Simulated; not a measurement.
Molecular dynamics of Cl$_{2}$FGeH

Input:

```yaml
crystal:
  periodic: [false, false, false]
  atoms:
    - { symbol: Ge, position_ang: [-0.05154, 0.0, 0.027924] }
    - { symbol: H, position_ang: [0.003164, 0.0, 1.554772] }
    - { symbol: F, position_ang: [1.568243, 0.0, -0.586718] }
    - { symbol: Cl, position_ang: [-1.013433, 1.757289, -0.741989] }
    - { symbol: Cl, position_ang: [-1.013433, -1.757289, -0.741989] }
basis:
  gaussian: { orbitals: def2-SVP }
hamiltonian:
  xc: b3lyp
md:
  timestep: 1.0
  n_steps: 150
  ensemble: nvt_nose_hoover
  temperature: 1500.0
  initial_velocities: maxwell_boltzmann
  seed: 209683
  nose_hoover: { tau: 300.0, chain_length: 5 }
```

Launched with:

```bash
$ dft run input.yaml --threads 1 --pin off --max-ram 2048MiB --backend cpu --events-out ev --progress --plain --runs-dir out
```

It starts from a relaxed structure.

Output, in part (one step line in 2, the closing report, with atoms numbered from 0):

```
md step     0: t =     0.00 fs  T =  1500.0 K  F+E_penalty+E_count = -84284.67084253 eV  E_kin = 0.581670 eV  conserved = -84284.08917254 eV  (29 SCF iters)
md step     2: t =     2.00 fs  T =  1460.9 K  F+E_penalty+E_count = -84284.65561032 eV  E_kin = 0.566517 eV  conserved = -84284.08909360 eV  (29 SCF iters)
md step     4: t =     4.00 fs  T =  1353.9 K  F+E_penalty+E_count = -84284.61396845 eV  E_kin = 0.525025 eV  conserved = -84284.08894481 eV  (29 SCF iters)
md step     6: t =     6.00 fs  T =  1202.1 K  F+E_penalty+E_count = -84284.55490293 eV  E_kin = 0.466150 eV  conserved = -84284.08876018 eV  (27 SCF iters)
md step     8: t =     8.00 fs  T =  1034.1 K  F+E_penalty+E_count = -84284.48959230 eV  E_kin = 0.401010 eV  conserved = -84284.08860216 eV  (26 SCF iters)
md step    10: t =    10.00 fs  T =   875.0 K  F+E_penalty+E_count = -84284.42778011 eV  E_kin = 0.339325 eV  conserved = -84284.08849672 eV  (28 SCF iters)
md step    12: t =    12.00 fs  T =   742.2 K  F+E_penalty+E_count = -84284.37616683 eV  E_kin = 0.287810 eV  conserved = -84284.08842756 eV  (28 SCF iters)
md step    14: t =    14.00 fs  T =   646.6 K  F+E_penalty+E_count = -84284.33904744 eV  E_kin = 0.250747 eV  conserved = -84284.08840822 eV  (28 SCF iters)
md step    16: t =    16.00 fs  T =   590.7 K  F+E_penalty+E_count = -84284.31739202 eV  E_kin = 0.229068 eV  conserved = -84284.08847605 eV  (28 SCF iters)
md step    18: t =    18.00 fs  T =   564.1 K  F+E_penalty+E_count = -84284.30710763 eV  E_kin = 0.218728 eV  conserved = -84284.08858673 eV  (27 SCF iters)
md step    20: t =    20.00 fs  T =   550.4 K  F+E_penalty+E_count = -84284.30179958 eV  E_kin = 0.213416 eV  conserved = -84284.08865449 eV  (28 SCF iters)
md step    22: t =    22.00 fs  T =   539.3 K  F+E_penalty+E_count = -84284.29747725 eV  E_kin = 0.209143 eV  conserved = -84284.08868039 eV  (27 SCF iters)
md step    24: t =    24.00 fs  T =   526.6 K  F+E_penalty+E_count = -84284.29249300 eV  E_kin = 0.204209 eV  conserved = -84284.08871568 eV  (27 SCF iters)
md step    26: t =    26.00 fs  T =   507.2 K  F+E_penalty+E_count = -84284.28487939 eV  E_kin = 0.196668 eV  conserved = -84284.08873695 eV  (27 SCF iters)
md step    28: t =    28.00 fs  T =   477.2 K  F+E_penalty+E_count = -84284.27311882 eV  E_kin = 0.185046 eV  conserved = -84284.08869982 eV  (30 SCF iters)
md step    30: t =    30.00 fs  T =   442.0 K  F+E_penalty+E_count = -84284.25927156 eV  E_kin = 0.171399 eV  conserved = -84284.08860423 eV  (30 SCF iters)
md step    32: t =    32.00 fs  T =   415.3 K  F+E_penalty+E_count = -84284.24871564 eV  E_kin = 0.161030 eV  conserved = -84284.08852526 eV  (31 SCF iters)
md step    34: t =    34.00 fs  T =   409.5 K  F+E_penalty+E_count = -84284.24631348 eV  E_kin = 0.158781 eV  conserved = -84284.08848633 eV  (31 SCF iters)
md step    36: t =    36.00 fs  T =   431.5 K  F+E_penalty+E_count = -84284.25471334 eV  E_kin = 0.167321 eV  conserved = -84284.08847405 eV  (31 SCF iters)
md step    38: t =    38.00 fs  T =   483.3 K  F+E_penalty+E_count = -84284.27469016 eV  E_kin = 0.187415 eV  conserved = -84284.08850575 eV  (30 SCF iters)
md step    40: t =    40.00 fs  T =   559.7 K  F+E_penalty+E_count = -84284.30422555 eV  E_kin = 0.217044 eV  conserved = -84284.08859575 eV  (27 SCF iters)
md step    42: t =    42.00 fs  T =   646.8 K  F+E_penalty+E_count = -84284.33789746 eV  E_kin = 0.250826 eV  conserved = -84284.08871174 eV  (29 SCF iters)
md step    44: t =    44.00 fs  T =   726.5 K  F+E_penalty+E_count = -84284.36861977 eV  E_kin = 0.281709 eV  conserved = -84284.08882151 eV  (30 SCF iters)
md step    46: t =    46.00 fs  T =   781.0 K  F+E_penalty+E_count = -84284.38957047 eV  E_kin = 0.302872 eV  conserved = -84284.08892080 eV  (30 SCF iters)
md step    48: t =    48.00 fs  T =   795.7 K  F+E_penalty+E_count = -84284.39496223 eV  E_kin = 0.308547 eV  conserved = -84284.08897743 eV  (30 SCF iters)
md step    50: t =    50.00 fs  T =   763.5 K  F+E_penalty+E_count = -84284.38208703 eV  E_kin = 0.296053 eV  conserved = -84284.08894493 eV  (30 SCF iters)
md step    52: t =    52.00 fs  T =   691.3 K  F+E_penalty+E_count = -84284.35366698 eV  E_kin = 0.268073 eV  conserved = -84284.08884212 eV  (30 SCF iters)
md step    54: t =    54.00 fs  T =   596.5 K  F+E_penalty+E_count = -84284.31648255 eV  E_kin = 0.231317 eV  conserved = -84284.08872530 eV  (30 SCF iters)
md step    56: t =    56.00 fs  T =   498.6 K  F+E_penalty+E_count = -84284.27809921 eV  E_kin = 0.193338 eV  conserved = -84284.08859635 eV  (31 SCF iters)
md step    58: t =    58.00 fs  T =   418.0 K  F+E_penalty+E_count = -84284.24645074 eV  E_kin = 0.162084 eV  conserved = -84284.08844230 eV  (27 SCF iters)
md step    60: t =    60.00 fs  T =   379.0 K  F+E_penalty+E_count = -84284.23097982 eV  E_kin = 0.146974 eV  conserved = -84284.08829931 eV  (29 SCF iters)
md step    62: t =    62.00 fs  T =   402.8 K  F+E_penalty+E_count = -84284.23996683 eV  E_kin = 0.156215 eV  conserved = -84284.08826935 eV  (25 SCF iters)
md step    64: t =    64.00 fs  T =   494.6 K  F+E_penalty+E_count = -84284.27536435 eV  E_kin = 0.191804 eV  conserved = -84284.08834742 eV  (29 SCF iters)
md step    66: t =    66.00 fs  T =   642.7 K  F+E_penalty+E_count = -84284.33257374 eV  E_kin = 0.249244 eV  conserved = -84284.08847263 eV  (31 SCF iters)
md step    68: t =    68.00 fs  T =   827.0 K  F+E_penalty+E_count = -84284.40370483 eV  E_kin = 0.320690 eV  conserved = -84284.08863450 eV  (30 SCF iters)
md step    70: t =    70.00 fs  T =  1020.9 K  F+E_penalty+E_count = -84284.47849482 eV  E_kin = 0.395898 eV  conserved = -84284.08883218 eV  (30 SCF iters)
md step    72: t =    72.00 fs  T =  1192.9 K  F+E_penalty+E_count = -84284.54460715 eV  E_kin = 0.462586 eV  conserved = -84284.08900926 eV  (30 SCF iters)
md step    74: t =    74.00 fs  T =  1314.2 K  F+E_penalty+E_count = -84284.59088702 eV  E_kin = 0.509637 eV  conserved = -84284.08910123 eV  (30 SCF iters)
md step    76: t =    76.00 fs  T =  1369.0 K  F+E_penalty+E_count = -84284.61120271 eV  E_kin = 0.530884 eV  conserved = -84284.08910112 eV  (30 SCF iters)
md step    78: t =    78.00 fs  T =  1356.2 K  F+E_penalty+E_count = -84284.60520512 eV  E_kin = 0.525912 eV  conserved = -84284.08902663 eV  (30 SCF iters)
md step    80: t =    80.00 fs  T =  1287.3 K  F+E_penalty+E_count = -84284.57742896 eV  E_kin = 0.499203 eV  conserved = -84284.08888710 eV  (30 SCF iters)
md step    82: t =    82.00 fs  T =  1184.2 K  F+E_penalty+E_count = -84284.53640889 eV  E_kin = 0.459222 eV  conserved = -84284.08872282 eV  (30 SCF iters)
md step    84: t =    84.00 fs  T =  1072.3 K  F+E_penalty+E_count = -84284.49208000 eV  E_kin = 0.415827 eV  conserved = -84284.08859560 eV  (30 SCF iters)
md step    86: t =    86.00 fs  T =   971.6 K  F+E_penalty+E_count = -84284.45222493 eV  E_kin = 0.376784 eV  conserved = -84284.08852488 eV  (30 SCF iters)
md step    88: t =    88.00 fs  T =   893.6 K  F+E_penalty+E_count = -84284.42124283 eV  E_kin = 0.346518 eV  conserved = -84284.08849717 eV  (30 SCF iters)
md step    90: t =    90.00 fs  T =   842.0 K  F+E_penalty+E_count = -84284.40060936 eV  E_kin = 0.326507 eV  conserved = -84284.08852925 eV  (30 SCF iters)
md step    92: t =    92.00 fs  T =   811.1 K  F+E_penalty+E_count = -84284.38807479 eV  E_kin = 0.314511 eV  conserved = -84284.08862706 eV  (27 SCF iters)
md step    94: t =    94.00 fs  T =   786.1 K  F+E_penalty+E_count = -84284.37785690 eV  E_kin = 0.304833 eV  conserved = -84284.08871720 eV  (27 SCF iters)
md step    96: t =    96.00 fs  T =   754.0 K  F+E_penalty+E_count = -84284.36482810 eV  E_kin = 0.292403 eV  conserved = -84284.08874054 eV  (27 SCF iters)
md step    98: t =    98.00 fs  T =   711.3 K  F+E_penalty+E_count = -84284.34763467 eV  E_kin = 0.275826 eV  conserved = -84284.08872985 eV  (28 SCF iters)
md step   100: t =   100.00 fs  T =   659.4 K  F+E_penalty+E_count = -84284.32691573 eV  E_kin = 0.255700 eV  conserved = -84284.08871679 eV  (28 SCF iters)
md step   102: t =   102.00 fs  T =   600.5 K  F+E_penalty+E_count = -84284.30348084 eV  E_kin = 0.232863 eV  conserved = -84284.08866551 eV  (28 SCF iters)
md step   104: t =   104.00 fs  T =   542.6 K  F+E_penalty+E_count = -84284.28038914 eV  E_kin = 0.210399 eV  conserved = -84284.08854512 eV  (28 SCF iters)
md step   106: t =   106.00 fs  T =   503.4 K  F+E_penalty+E_count = -84284.26460542 eV  E_kin = 0.195209 eV  conserved = -84284.08842774 eV  (28 SCF iters)
md step   108: t =   108.00 fs  T =   500.5 K  F+E_penalty+E_count = -84284.26297018 eV  E_kin = 0.194067 eV  conserved = -84284.08840278 eV  (28 SCF iters)
md step   110: t =   110.00 fs  T =   538.2 K  F+E_penalty+E_count = -84284.27716060 eV  E_kin = 0.208705 eV  conserved = -84284.08845316 eV  (27 SCF iters)
md step   112: t =   112.00 fs  T =   609.2 K  F+E_penalty+E_count = -84284.30421701 eV  E_kin = 0.236242 eV  conserved = -84284.08853743 eV  (27 SCF iters)
md step   114: t =   114.00 fs  T =   699.8 K  F+E_penalty+E_count = -84284.33882183 eV  E_kin = 0.271381 eV  conserved = -84284.08866339 eV  (27 SCF iters)
md step   116: t =   116.00 fs  T =   789.9 K  F+E_penalty+E_count = -84284.37313125 eV  E_kin = 0.306301 eV  conserved = -84284.08882195 eV  (28 SCF iters)
md step   118: t =   118.00 fs  T =   854.4 K  F+E_penalty+E_count = -84284.39742053 eV  E_kin = 0.331329 eV  conserved = -84284.08894930 eV  (26 SCF iters)
md step   120: t =   120.00 fs  T =   873.3 K  F+E_penalty+E_count = -84284.40383730 eV  E_kin = 0.338633 eV  conserved = -84284.08898742 eV  (27 SCF iters)
md step   122: t =   122.00 fs  T =   839.8 K  F+E_penalty+E_count = -84284.38986889 eV  E_kin = 0.325643 eV  conserved = -84284.08894140 eV  (28 SCF iters)
md step   124: t =   124.00 fs  T =   761.3 K  F+E_penalty+E_count = -84284.35845344 eV  E_kin = 0.295216 eV  conserved = -84284.08883862 eV  (28 SCF iters)
md step   126: t =   126.00 fs  T =   655.2 K  F+E_penalty+E_count = -84284.31638516 eV  E_kin = 0.254080 eV  conserved = -84284.08870198 eV  (28 SCF iters)
md step   128: t =   128.00 fs  T =   544.1 K  F+E_penalty+E_count = -84284.27248599 eV  E_kin = 0.210992 eV  conserved = -84284.08857631 eV  (31 SCF iters)
md step   130: t =   130.00 fs  T =   448.9 K  F+E_penalty+E_count = -84284.23490463 eV  E_kin = 0.174068 eV  conserved = -84284.08849795 eV  (31 SCF iters)
md step   132: t =   132.00 fs  T =   383.4 K  F+E_penalty+E_count = -84284.20897007 eV  E_kin = 0.148664 eV  conserved = -84284.08846224 eV  (31 SCF iters)
md step   134: t =   134.00 fs  T =   354.3 K  F+E_penalty+E_count = -84284.19724994 eV  E_kin = 0.137399 eV  conserved = -84284.08845664 eV  (31 SCF iters)
md step   136: t =   136.00 fs  T =   362.7 K  F+E_penalty+E_count = -84284.20010626 eV  E_kin = 0.140666 eV  conserved = -84284.08849268 eV  (28 SCF iters)
md step   138: t =   138.00 fs  T =   403.1 K  F+E_penalty+E_count = -84284.21532700 eV  E_kin = 0.156315 eV  conserved = -84284.08855511 eV  (30 SCF iters)
md step   140: t =   140.00 fs  T =   466.3 K  F+E_penalty+E_count = -84284.23931750 eV  E_kin = 0.180836 eV  conserved = -84284.08859436 eV  (30 SCF iters)
md step   142: t =   142.00 fs  T =   546.5 K  F+E_penalty+E_count = -84284.26973038 eV  E_kin = 0.211907 eV  conserved = -84284.08861369 eV  (30 SCF iters)
md step   144: t =   144.00 fs  T =   639.8 K  F+E_penalty+E_count = -84284.30515272 eV  E_kin = 0.248095 eV  conserved = -84284.08865798 eV  (31 SCF iters)
md step   146: t =   146.00 fs  T =   738.8 K  F+E_penalty+E_count = -84284.34263529 eV  E_kin = 0.286475 eV  conserved = -84284.08871909 eV  (28 SCF iters)
md step   148: t =   148.00 fs  T =   833.5 K  F+E_penalty+E_count = -84284.37829225 eV  E_kin = 0.323227 eV  conserved = -84284.08873410 eV  (28 SCF iters)
md step   150: t =   150.00 fs  T =   920.9 K  F+E_penalty+E_count = -84284.41086686 eV  E_kin = 0.357093 eV  conserved = -84284.08869919 eV  (28 SCF iters)
Total energy: -84284.41107281 eV, -3097.3949769000 hartree
Atom 0 at    -0.053687     0.030069     0.010605 Å, force    -0.206886     0.846541     0.304998 eV/Å
Atom 1 at    -0.290289     0.186072     1.503697 Å, force     0.518787    -0.133363     0.264943 eV/Å
Atom 2 at     1.558650    -0.235898    -0.564203 Å, force     0.198576     0.670549     0.221332 eV/Å
Atom 3 at    -1.101020     1.772072    -0.741951 Å, force     0.400274    -0.091636    -0.268786 eV/Å
Atom 4 at    -0.907964    -1.712545    -0.717156 Å, force    -0.910750    -1.292091    -0.522487 eV/Å
Dipole moment:    -0.085754     0.041601     0.339134 e Å
```

All steps were run. The conserved energy stayed within 0.19 meV per atom of its start (net change 0.095 meV per atom), so the integration is sound. The mean temperature of the second half is 51 % below the set value. A run of 0.15 ps of so small a system gives no equilibrium averages.

The same pairs are bonded in the first frame and the last. Pairs count as bonded within 1.25 times the sum of covalent radii (0.12 Å more for H–H).

Last frame:

```xyz
5
Properties=species:S:1:pos:R:3
Ge -0.054 0.030 0.011
H -0.290 0.186 1.504
F 1.559 -0.236 -0.564
Cl -1.101 1.772 -0.742
Cl -0.908 -1.712 -0.717
```

Time of the run: 9.2 min on 1 thread of Arm Neoverse V1, with other jobs on the host, peak memory 0.18 GiB.
